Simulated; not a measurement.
Ionisation ladder of californium, from Cf24+ to Cf45+. Each ion is in the ground configuration listed by NIST, and IE = E(next ion) - E(this ion). Method: scalar-relativistic Kohn-Sham, SCAN, spin-polarised, spherical densities, finite nucleus; open shells are filled with parallel spins first (spin-orbit coupling, left out, can overturn this in heavy ions); meta-GGA in the generalised Kohn-Sham scheme; Fermi nuclear charge, rms radius 5.84 fm (estimated from 0.836 A^(1/3) + 0.57 fm); computed with a radial shooting solver on a logarithmic mesh with Libxc functionals.

species           configuration  E (hartree)  IE, Delta-SCF (eV)  -e(HOMO) (eV)     HOMO  <r> HOMO (bohr)  IE, NIST (eV)    kind  error (eV)
Cf24+             [Xe] 4f14 5d6  -32705.9938              666.23         651.35  5d down            0.690            662  theory        +4.2
Cf25+             [Xe] 4f14 5d5  -32681.5102              708.88         693.33    5d up            0.684            695  theory       +13.9
Cf26+             [Xe] 4f14 5d4  -32655.4593              741.16         725.52    5d up            0.678            744  theory        -2.8
Cf27+             [Xe] 4f14 5d3  -32628.2222              773.69         757.95    5d up            0.673            778  theory        -4.3
Cf28+             [Xe] 4f14 5d2  -32599.7896              806.37         790.57    5d up            0.667            814  theory        -7.6
Cf29+             [Xe] 4f14 5d1  -32570.1559              839.18         823.37    5d up            0.662            847  theory        -7.8
Cf30+                 [Xe] 4f14  -32539.3166              1033.2         1016.6       5p            0.610           1010  theory       +23.2
Cf31+    [Kr] 4d10 4f14 5s2 5p5  -32501.3472              1068.6         1051.5  5p down            0.606           1050  theory       +18.6
Cf32+    [Kr] 4d10 4f14 5s2 5p4  -32462.0770              1103.8         1088.0  5p down            0.601           1090  theory       +13.8
Cf33+    [Kr] 4d10 4f14 5s2 5p3  -32421.5117              1150.6         1133.7    5p up            0.598           1120  theory       +30.6
Cf34+    [Kr] 4d10 4f14 5s2 5p2  -32379.2271              1186.8         1169.4    5p up            0.595           1250  theory       -63.2
Cf35+    [Kr] 4d10 4f14 5s2 5p1  -32335.6113              1223.0         1206.7    5p up            0.591           1300  theory       -77.0
Cf36+        [Kr] 4d10 4f14 5s2  -32290.6664              1426.2         1409.0       5s            0.542           1420  theory        +6.2
Cf37+        [Kr] 4d10 4f14 5s1  -32238.2549              1470.1         1452.8    5s up            0.539           1470  theory        +0.1
Cf38+            [Kr] 4d10 4f14  -32184.2289              1753.5         1719.1       4f            0.301           1620  theory      +133.5
Cf39+            [Kr] 4d10 4f13  -32119.7877              1824.5         1789.6  4f down            0.298           1700  theory      +124.5
Cf40+            [Kr] 4d10 4f12  -32052.7402              1896.3         1861.0  4f down            0.296           1790  theory      +106.3
Cf41+            [Kr] 4d10 4f11  -31983.0539              1968.9         1933.2  4f down            0.293           1880  theory       +88.9
Cf42+            [Kr] 4d10 4f10  -31910.6974              2042.4         2006.3  4f down            0.291           1960  theory       +82.4
Cf43+             [Kr] 4d10 4f9  -31835.6408              2116.6         2080.3  4f down            0.288           2050  theory       +66.6
Cf44+             [Kr] 4d10 4f8  -31757.8556              2191.6         2154.9  4f down            0.286           2130  theory       +61.6
Cf45+             [Kr] 4d10 4f7  -31677.3143              2292.9         2254.8    4f up            0.282           2220  theory       +72.9

Reference values: NIST Atomic Spectra Database (exp. = measured, semi-emp. = semi-empirical, theory = theoretical value adopted there). The ionisation energy per charge of the ion left behind rises most, in proportion, at Cf30+ ([Xe] 4f14), from 27.973 to 33.329 eV. Open shells are spherical and high-spin; term and fine-structure splittings are not resolved. Spin-orbit splitting is averaged out at the scalar-relativistic level.

Cost: 23 timed runs behind this took 0.21 to 0.31 s of wall time each (median 0.27 s), on one thread (processor not recorded).
